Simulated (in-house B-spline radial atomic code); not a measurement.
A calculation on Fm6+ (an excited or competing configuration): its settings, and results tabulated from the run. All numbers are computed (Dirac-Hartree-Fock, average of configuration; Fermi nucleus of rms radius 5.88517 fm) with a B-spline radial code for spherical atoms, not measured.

Command:
```bash
python run_scf.py task.json out
```
Settings (nuclear radius in fm, mass in u):
```
Z                100
configuration    [Xe] 4f14 5d9 5f8 6s2 6p6 7p1
hamiltonian      dirac
method           hf
spin_polarised   False
nucleus          fermi
rms_radius       5.88517
atomic_mass      257.09511
speed_of_light   137.035999084
```

Output (hartree, bohr):
```
 radial grid: 71 intervals, B-splines of order 8, outer radius 36.5672 bohr

 iter        energy (Eh)    residual
    1      -34814.870172    2.42e+00
    2      -34839.885576    6.80e-01
    3      -34848.110209    2.08e-01
    4      -34848.758147    7.11e-02
    5      -34848.821275    1.93e-02
    6      -34848.829710    6.28e-03
    7      -34848.830595    3.98e-04
    8      -34848.830598    1.66e-04
    9      -34848.830598    4.18e-06
   10      -34848.830598    3.05e-07

 total energy                    -34848.83060
 kinetic                           44823.4397
 electron-nucleus                 -91624.3872
 electron-electron                 11952.1168

 first-order corrections (not in the total)
   Gaunt                            57.2310
   retardation                      -5.9665
   frequency dependence             -1.5087
   self-energy                      49.2330
   Uehling                         -14.0856
   Wichmann-Kroll                    0.8181
   recoil                            0.0403

 orbital      occ     eigenvalue          <r>       <r^2>       <1/r>     <1/r^3>       <r^4>       r_max    small
 1s1/2      2.000     -5260.2592    0.0120051 0.000205097     143.397           - 1.24188e-07    0.006923  1.55e-01
 2s1/2      2.000     -1025.7999    0.0494637  0.00297535     37.0058           - 1.60825e-05     0.04252  3.72e-02
 2p1/2      2.000      -991.4365    0.0395663  0.00201046     37.0013           - 8.96338e-06     0.02957  3.74e-02
 2p3/2      4.000      -776.3939    0.0509127  0.00316345     25.1064     47948.3 1.97539e-05     0.03957  3.05e-02
 3s1/2      2.000      -272.0404     0.129293   0.0193104     13.3222           - 0.000569915      0.1206  1.29e-02
 3p1/2      2.000      -256.3037     0.120906   0.0172064     13.2324           - 0.000476548      0.1111  1.29e-02
 3p3/2      4.000      -205.2289     0.141117   0.0231984     10.0842       12381 0.000845408      0.1306  1.09e-02
 3d3/2      4.000      -180.9409     0.121263    0.017269     9.96577     2210.69 0.000526338     0.09991  1.07e-02
 3d5/2      6.000      -171.1957      0.12708   0.0188385     9.38963     1615.98 0.000615756       0.105  1.02e-02
 4s1/2      2.000       -77.2461     0.278941   0.0879816     5.70314           -   0.0110621      0.2675  4.83e-03
 4p1/2      2.000       -69.9085     0.276053    0.086883     5.59483           -   0.0110349      0.2628  4.73e-03
 4p3/2      4.000       -55.8789     0.313472     0.11168     4.54703     3443.68   0.0181059      0.2991  4.00e-03
 4d3/2      4.000       -44.3398     0.307709    0.109092     4.36272     587.948   0.0182306      0.2861  3.76e-03
 4d5/2      6.000       -41.8345     0.318621    0.116733     4.16006     417.466   0.0207953      0.2963  3.58e-03
 5s1/2      2.000       -21.3050     0.568396     0.36093     2.57147           -    0.181238      0.5449  1.65e-03
 5p1/2      2.000       -18.1661     0.585167    0.384254     2.46333           -    0.208917      0.5558  1.55e-03
 5p3/2      4.000       -14.5110     0.660431    0.488973     2.07557     873.004     0.33822       0.626  1.28e-03
 4f5/2      6.000       -26.6432     0.301399    0.105447     3.91369     107.663   0.0192046      0.2477  3.22e-03
 4f7/2      8.000       -25.9565     0.306588    0.108951     3.83794     99.6683   0.0204251      0.2521  3.14e-03
 5d3/2      3.600        -9.8476     0.717807    0.583685     1.86779     130.577    0.504301      0.6617  1.08e-03
 5d5/2      5.400        -9.2835     0.742757    0.624587     1.78974     91.3004    0.577161      0.6839  1.02e-03
 5f5/2      3.429        -4.0599     0.924513    0.992961     1.39737     15.5046     1.64726      0.7834  6.54e-04
 5f7/2      4.571        -3.9664     0.941737     1.03027     1.36897     14.1604     1.77487      0.7967  6.33e-04
 6s1/2      2.000        -5.9429      1.18535     1.56195     1.14481           -     3.39306       1.113  4.65e-04
 6p1/2      2.000        -4.7966      1.26826     1.79287     1.06155           -      4.5245       1.181  4.11e-04
 6p3/2      4.000        -3.9930       1.4423     2.31383    0.903296     178.603     7.50032       1.341  3.22e-04
 7p1/2      0.333        -1.9465      2.68553     7.93222    0.475108           -     84.2482       2.563  1.03e-04
 7p3/2      0.667        -1.7744      2.95346     9.58348    0.427025     40.4897     121.931       2.849  8.79e-05
```

Time taken, with all properties: 2.8 s on 1 thread of Arm Neoverse N1 (shared host).

For the Dirac Hamiltonian the kinetic term is c α·p + (β - 1)c².
